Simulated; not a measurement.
Bh, configuration [Rn] 5f14 6d5 7s2.

Method: scalar-relativistic Kohn-Sham, PBE, spin-unpolarised, spherical densities, point nucleus; hard spherical wall at 2 bohr; computed with a radial shooting solver on a logarithmic mesh with Libxc functionals.

Energy parts (hartree):
total: -41546.3258
kinetic: 53749.6457
electron-nucleus: -109963.8465
Hartree: 15299.9274
exchange-correlation: -632.0523

Orbitals (lengths in bohr, moments of r in powers of bohr):
| orbital | occ. | eigenvalue (hartree) | <r^4> |
|---|---|---|---|
| 1s | 2 | -6273.343 | 8.163e-08 |
| 2s | 2 | -1246.500 | 0.00001027 |
| 2p | 6 | -959.8644 | 0.00001161 |
| 3s | 2 | -327.1640 | 0.0003643 |
| 3p | 6 | -250.2788 | 0.0005124 |
| 3d | 10 | -200.0501 | 0.0004080 |
| 4s | 2 | -88.66000 | 0.006902 |
| 4p | 6 | -63.80324 | 0.01080 |
| 4d | 10 | -44.67411 | 0.01318 |
| 4f | 14 | -26.22685 | 0.01250 |
| 5s | 2 | -19.67349 | 0.1059 |
| 5p | 6 | -11.59902 | 0.1930 |
| 5d | 10 | -4.87776 | 0.3607 |
| 5f | 14 | 1.21189 | 0.9893 |
| 6s | 2 | -1.27462 | 1.812 |
| 6p | 6 | 0.85076 | 2.729 |
| 6d | 5 | 3.06437 | 3.495 |
| 6f | 0 | 5.85717 | 3.797 |
| 7s | 2 | 5.22449 | 4.131 |
| 7p | 0 | 7.65842 | 4.054 |
| 7d | 0 | 10.44244 | 3.896 |

The highest occupied level is 7s at 142.17 eV. The pressure on the wall is 32300 GPa. Summed over all electrons, <r^2> = 45.26 bohr^2, which gives a Langevin (diamagnetic) susceptibility term of -35.8 x 10^-6 cm^3/mol. The density falls to 0.001 e/bohr^3 at r = 1.98 bohr.

Cost: the calculation behind this took 0.26 s (wall time) on one thread (processor not recorded).
